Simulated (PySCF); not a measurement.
Al(H)2(Me)(MeCN) (C3H8AlN), SMILES N#CC.[CH3][AlH2] (of its parts, which are bonded in the computed structure), neutral, multiplicity 1. Atoms are numbered in the order given.

```xyz
13

Al    -1.5286     0.4806     0.2622
H     -2.1356    -0.5879     1.2902
H     -2.2023     0.5479    -1.1898
C     -0.7677     2.1523     1.0074
H     -1.5744     2.8316     1.3375
H     -0.1676     2.7106     0.2673
H     -0.1277     1.9701     1.8888
C      2.3827    -1.7767    -0.8803
C      1.1614    -1.0755    -0.5245
N      0.1903    -0.5213    -0.2433
H      3.2548    -1.2264    -0.4963
H      2.4609    -1.8576    -1.9750
H      2.3733    -2.7869    -0.4440
```

Coordinates come from a B3LYP-D3(BJ)/def2-SVP optimisation. The structure was generated by enumeration; whether it is a known compound was not checked.

Two levels are set side by side: PBE/pcSseg-1 (PySCF) and HF/pcSseg-1 (PySCF). GIAO shifts against NH3 (¹⁵N), TMS (¹H), TMS (¹³C) at the same level; non-relativistic, no solvent, atoms listed together averaged. Differences are taken from unrounded values.

| quantity | PBE |
|---|---|
| δ(¹H) of H2, H3 (ppm) | 4.39 |
| δ(¹³C) of C4 (ppm) | -10.6 |
| δ(¹H) of H5, H6, H7 (ppm) | -0.36 |
| δ(¹³C) of C8 (ppm) | 4.0 |
| δ(¹³C) of C9 (ppm) | 125.7 |
| δ(¹⁵N) of N10 (ppm) | 251.8 |
| δ(¹H) of H11, H12, H13 (ppm) | 2.51 |

Question: These are the PBE values. What does HF give? (The exact figures need the calculation; the answer reports its results.)

Answer: 
| quantity | HF | PBE minus HF |
|---|---|---|
| δ(¹H) of H2, H3 (ppm) | 3.89 | 0.49 |
| δ(¹³C) of C4 (ppm) | -8.2 | -2.3 |
| δ(¹H) of H5, H6, H7 (ppm) | -0.40 | 0.04 |
| δ(¹³C) of C8 (ppm) | 3.8 | 0.2 |
| δ(¹³C) of C9 (ppm) | 133.4 | -7.7 |
| δ(¹⁵N) of N10 (ppm) | 250.2 | 1.6 |
| δ(¹H) of H11, H12, H13 (ppm) | 2.69 | -0.18 |

Rough cost on one machine, each run with all the roots and properties that it gave: HF against PBE within a factor of 2.
